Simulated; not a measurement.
Reactions of CH9NSSi2 (`NC[SiH]([SiH3])S`).

Program: an electronic-structure code. Geometries: PBE0-D4/def2-TZVP. ΔE: electronic, gas phase. CCSD(T)/CBS adds triple-zeta CCSD(T) − MP2 to the extrapolated MP2 energy (def2 sets, frozen cores). This one scheme is used for every species. Functionals use def2-TZVPP. B3LYP here is the variant with VWN-RPA as its local correlation; programs differ in this. def2 core potentials past Kr. For As, Ge, Sb, Sn outer-core shells are correlated without core-valence functions, which leaves a few kJ/mol of doubt a bond. Scalar relativity is left out up to krypton. Each species was taken in one conformer, which may not be the lowest. Close contacts that the SMILES don't draw, and that count in the energies: Zn···N 2.48 Å in `NC[CH2][ZnH]`.

| reaction | ωB97M-V (kcal/mol) | B3LYP-D4 (kcal/mol) |
| --- | --- | --- |
| `NC[SiH]([SiH3])S` + `BS` → `[SiH3][SiH2]S` + `BSCN` | 9.3 | 8.9 |
| `NC[SiH]([SiH3])S` + `[OH][SnH]([F])[F]` → `[OH][Sn]([F])([F])[SiH3]` + `NC[SiH2]S` | -9.4 | -9.5 |
| `NC[SiH]([SiH3])S` + `[SiH3][AsH2]` → `[SiH3][SiH](S)[AsH2]` + `NC[SiH3]` | 0.6 | 0.1 |
| `NC[SiH]([SiH3])S` + `[OH][GeH]([OH])[F]` → `O[SiH]([SiH3])S` + `N[CH2][GeH]([OH])[F]` | -8.3 | -8.7 |
| `NC[SiH]([SiH3])S` + `CO[CH2][ZnH]` → `CO[SiH]([SiH3])S` + `NC[CH2][ZnH]` | -41.1 | -39.9 |
| `NC[SiH]([SiH3])S` + `N[SiH3]` → `NC[SiH2]N` + `[SiH3][SiH2]S` | 0.3 | 0.7 |
| `NC[SiH]([SiH3])S` + `[OH][SbH2]` → `NC[O][SbH2]` + `[SiH3][SiH2]S` | 10.0 | 9.2 |
| `NC[SiH]([SiH3])S` + `[BH2][AlH2]` → `NC[SiH2]S` + `[BH2][AlH][SiH3]` | -0.6 | -0.5 |
| `NC[SiH]([SiH3])S` + `[OH][GeH2][F]` → `[F][GeH2][O][SiH3]` + `NC[SiH2]S` | -22.7 | -21.7 |
| `NC[SiH]([SiH3])S` + `C=NC=N` → `C=N/C=N/[SiH3]` + `NC[SiH2]S` | -9.0 | -7.9 |

Q: Give the CCSD(T)/CBS values in the same order. (Best estimate.)

A: The calculation gave: 8.9, -9.4, 0.1, -8.7, -41.9, 0.5, 10.4, -1.1, -22.4, -7.7 kcal/mol.

Largest T1 diagnostic: 0.015, for `BS`.

Wall times of runs on species here (5 to 14 atoms): PBE0-D4/def2-TZVPP single point (26 runs), 0.55 to 14 s each on 2 to 4 threads, plus one NVIDIA H100 GPU for one of the runs; CCSD(T)/def2-TZVPP single point (24 runs), 1.5 s to 7.9 min each on 2 to 4 threads, plus one NVIDIA H100 GPU for 2 of the runs. They ran on various AMD EPYC, Arm Neoverse and Intel Xeon processors (where recorded). Some hosts and some GPUs were shared, so the times are rough. The program was a development build.
